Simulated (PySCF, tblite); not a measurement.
Isomers of C4H5FNOS (doublet state), one GFN2-xTB conformer each. Single-point energies are computed at B3LYP/pcH-1 (PySCF, gas phase, no added dispersion term), electronic only. GFN2-xTB treats the open shell by occupation alone, and not every SCF solution was tested for stability.

Task: Rank them by B3LYP/pcH-1 energy, lowest first (kJ/mol).
A. `[N:1]#[C:2][CH2:3][C:4]([SH:5])[O:6][CH2:7][F:8]` (doublet state) with C2–C3–C4–S5 -79°, C3–C4–S5–H 180°, C3–C4–O6–C7 -7°, C4–O6–C7–F8 71°
B. `[CH3:1][C:2]([C:3]#[N:4])[S@@:5](=[O:6])[CH2:7][F:8]` (doublet state) with C1–C2–S5–O6 14°, C2–S5–C7–F8 168°
C. `[H]/[N:1]=[C:2]/[CH2:3][C:4](=[S:5])[O:6][CH2:7][F:8]` (doublet state) with N1–C2–C3–C4 0°, C2–C3–C4–S5 -91°, C3–C4–O6–C7 -161°, C4–O6–C7–F8 90°
D. `[F:1][CH2:2][O:3][C@@H:4]1[N:5][CH:6]=[CH:7][S:8]1` (doublet state) with F1–C2–O3–C4 -70°, C2–O3–C4–N5 -145°

Result: D (0.0), A (58.7), C (86.3), B (166.8).

GFN2-xTB itself gives, in the same order: 0.0, 139.0, 157.7, 200.2. Both levels put the same isomer lowest; measured from each level's own lowest isomer, the values differ by up to 80.3 kJ/mol (N#CC[C](S)OCF: 139.0 against 58.7).

Task: What happens when harmonic zero-point energies from GFN2-xTB frequencies are added?

Result: 
```
              SMILES  ZPE (kJ/mol)  electronic (kJ/mol)  with ZPE (kJ/mol)
  FCO[C@@H]1[N]C=CS1         228.1                  0.0                0.0
       N#CC[C](S)OCF         217.4                 58.7               48.0
 [H]/N=[C]/CC(=S)OCF         222.8                 86.3               81.1
C[C](C#N)[S@@](=O)CF         218.7                166.8              157.5
```

The zero-point energies span 10.7 kJ/mol. The order is unchanged.

Wall-clock times with 13 atoms in the input: PySCF (4 runs), 68 to 97 s each. They ran on one thread of Arm Neoverse V1 or Arm Neoverse V2. Each time covers all that its run computed. The hosts were shared with other jobs, which can slow a run.
